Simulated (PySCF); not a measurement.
## Unknown compound

An unknown has the formula C₆H₇ClNP. Its calculated NMR data are:

¹H NMR (400 MHz, computed): δ 8.57 (m, 1H), 2.88 (s, 3H), 2.82 (s, 3H).

¹³C{¹H} NMR (computed): δ 172.1, 164.5, 162.8, 154.8, 29.8, 29.8.

Gas phase, non-relativistic Hamiltonian, one conformer, averaged over atoms made equivalent by symmetry, fast rotation or ring inversion. GFN2-xTB geometry; NMR shieldings at PBE0/pcSseg-1/GIAO; PySCF 2.14.

Scale: TMS for ¹H, ¹³C (reference shieldings calculated alike).

Question: Choose the structure that fits.
A. Cc1cpc(Cl)c(C)n1
B. C=CCn1cpc(Cl)c1
C. Cc1ncpc(C)c1Cl

Answer: A. 

1. 6 carbon signals for 6 carbons: no two carbons are equivalent.
2. Carbon types of the structure: 3 × C, 1 × CH, 2 × CH3, which accounts for all hydrogens.
3. δC 172.1: aromatic carbon bearing chlorine.
4. δC 164.5, 162.8: substituted aromatic carbon next to a ring nitrogen.
5. δC 154.8: aromatic CH.
6. δC 29.8, 29.8: methyl carbon on an aromatic ring; saturated and bonded to C and H only.
7. δH 8.57: hydrogen on an aromatic CH; it sits in the deshielding region of the aromatic ring current.

The others: C=CCn1cpc(Cl)c1 would give 6 signals for carbon-bound and other non-exchanging H, not 3; Cc1ncpc(C)c1Cl has carbons computed at 188.5, 185.8, 161.6, 144.1, 30.2, 28.7.

Carbons that carry Cl, above all several Cl atoms, come out too deshielded, partly because spin–orbit coupling is missing. Splittings by ³¹P in the carbon and heteronuclear signals aren't shown, as no couplings were computed. Shifts are as computed. Against solution values, carbons near 30 ppm lie about +3 ppm off and those near 130 ppm about +5 ppm; carbons on Cl a further +6 ppm. Of 1211 compounds with measured shifts, 218 miss one by over three times the rms of a fit or turn the order of signals round; such compounds aren't used in these exercises. No couplings were computed; multiplicities are counted from neighbouring protons, with m where these are inequivalent, close in shift, in a saturated or five-membered ring or joined by F or P, and br s for small geminal =CH2 splittings.

Run times: 3 timed runs behind this (PBE0/pcSseg-1 NMR shielding; inputs of 16 atoms) took 53 s to 1.9 min of wall time each, on one thread of Arm Neoverse N1 (where recorded). Some hosts were shared with other jobs.
